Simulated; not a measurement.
The numbers below are computed, except where a source is named.
Ionisation ladder of protactinium, from Pa44+ to Pa65+. Each ion is in the ground configuration listed by NIST, and IE = E(next ion) - E(this ion). Level of theory: Dirac Kohn-Sham, relativistic LDA (MacDonald-Vosko exchange, VWN5 correlation), spin-unpolarised, spherical densities, finite nucleus; open shells fill j = l - 1/2 first; Fermi nuclear charge, rms radius 5.6995 fm (a radial shooting solver on a logarithmic mesh with Libxc functionals).

species      configuration  IE, Delta-SCF (eV)  <r> HOMO (bohr)  IE, NIST (eV)       kind  error (eV)
Pa44+        [Kr] 4d10 4f1              2129.2            0.301           2130     theory        -0.8
Pa45+            [Kr] 4d10              2482.2            0.327           2483     theory        -0.8
Pa46+             [Kr] 4d9              2552.3            0.325           2550     theory        +2.3
Pa47+             [Kr] 4d8              2623.1            0.323           2620     theory        +3.1
Pa48+             [Kr] 4d7              2694.4            0.321           2696     theory        -1.6
Pa49+             [Kr] 4d6              2766.3            0.319           2766     theory        +0.3
Pa50+             [Kr] 4d5              2838.8            0.317           2837     theory        +1.8
Pa51+             [Kr] 4d4              2969.3            0.309           2968     theory        +1.3
Pa52+             [Kr] 4d3              3044.5            0.307           3040     theory        +4.5
Pa53+             [Kr] 4d2              3120.2            0.305           3119     theory        +1.2
Pa54+             [Kr] 4d1              3196.5            0.303           3193     theory        +3.5
Pa55+                 [Kr]              3488.3            0.316           3488     theory        +0.3
Pa56+    [Ar] 3d10 4s2 4p5              3561.8            0.314           3558     theory        +3.8
Pa57+    [Ar] 3d10 4s2 4p4              3635.5            0.313           3637     theory        -1.5
Pa58+    [Ar] 3d10 4s2 4p3              3709.4            0.312           3709     theory        +0.4
Pa59+    [Ar] 3d10 4s2 4p2              4085.5            0.287           4077     theory        +8.5
Pa60+    [Ar] 3d10 4s2 4p1              4165.9            0.285           4161     theory        +4.9
Pa61+        [Ar] 3d10 4s2              4382.4            0.290           4370     theory       +12.4
Pa62+        [Ar] 3d10 4s1              4459.0            0.289           4454  semi-emp.        +5.0
Pa63+            [Ar] 3d10              7174.4            0.138           7181     theory        -6.6
Pa64+             [Ar] 3d9              7343.2            0.137           7341     theory        +2.2
Pa65+             [Ar] 3d8              7513.5            0.136           7510     theory        +3.5

Reference values: NIST Atomic Spectra Database (exp. = measured, semi-emp. = semi-empirical, theory = theoretical value adopted there). The ionisation energy per charge of the ion left behind rises most, in proportion, at Pa63+ ([Ar] 3d10), from 70.778 to 112.10 eV. Spin polarisation and multiplet splitting are left out, so open shells lie too high by an amount that depends on their filling.

Beside tabulated values, note that spin-unpolarised runs miss the spin-polarisation part of the exchange energy of open shells.

Run times: 23 timed runs behind this took 0.06 to 0.1 s of wall time each (median 0.08 s), on one thread (processor not recorded).
